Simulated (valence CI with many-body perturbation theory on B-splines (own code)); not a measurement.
# Level structure of Hs XLVI

Calculated by relativistic CI+MBPT: three valence electrons over a frozen Dirac-Fock core [Kr] 4d10 4f14, radial functions for each j: 11 s, 11 p, 9 d, 7 f, 5 g, 2 h, 1 i, with the one-electron correlation potential Σ1 (screened to all orders), the two-electron term Σ2, the three-electron term Σ3, Breit, model QED; selected single and double excitations, second order for the rest (own B-spline code, finite nucleus).

No measured spectrum was set against this ion. As an estimate, large intervals hold to a few tenths of a per cent, small ones and those within an open d or f shell to about a per cent. The list stops below the first excitations out of the core. The start configuration was taken from a lighter ion of the sequence.

Levels 1 to 7 of 7, with energies above the lowest level, (5s^2 5p1/2) J=1/2. "Leading %" is the weight of the configuration and term that name the level; weights of strongly mixed levels are sums over their largest components and can fall short. In the jj column 3d3/2^4 stands for four electrons in 3d with j = 3/2. Lifetimes count E1, E2, E3, M1 and M2 decay at the calculated energies, and are blank where another channel may lead or the interval is too uncertain; long ones can be off by a factor of two.

| No. | Configuration | Term | J | E (cm⁻¹) | Leading % | Lifetime | Leading jj |
| --- | --- | --- | --- | --- | --- | --- | --- |
| 1 | 5s²5p | ²P° | 1/2 | 0 | 100 |  | 5s^2 5p1/2 (100 %) |
| 2 | 5s5p² | ⁴P | 1/2 | 836670 | 49 | 16.9 ps | 5s 5p1/2^2 (100 %) |
| 3 | 5s²5p | ²P° | 3/2 | 1724800 | 100 | 5.72 ns | 5s^2 5p3/2 (100 %) |
| 4 | 5s5p² | ⁴P | 3/2 | 2467200 | 88 | 26.2 ps | 5s 5p1/2 5p3/2 (100 %) |
| 5 | 5s5p² | ²D | 5/2 | 2526300 | 63 | 38.6 ps | 5s 5p1/2 5p3/2 (99 %) |
| 6 | 5s5p² | ²D | 3/2 | 2597600 | 59 | 481 fs | 5s 5p1/2 5p3/2 (98 %) |
| 7 | 5s5p² | ²P | 1/2 | 2602900 | 68 | 323 fs | 5s 5p1/2 5p3/2 (99 %) |

The ionisation energy to 5s² ¹S0 of the next ion comes out as 2017.3 eV. All 7 levels together are meant to be complete up to 2804500 cm⁻¹.

Time and hardware: the calculation behind this took 95 s of wall time on one thread of Arm Neoverse V1. The host was shared, so the time is rough.
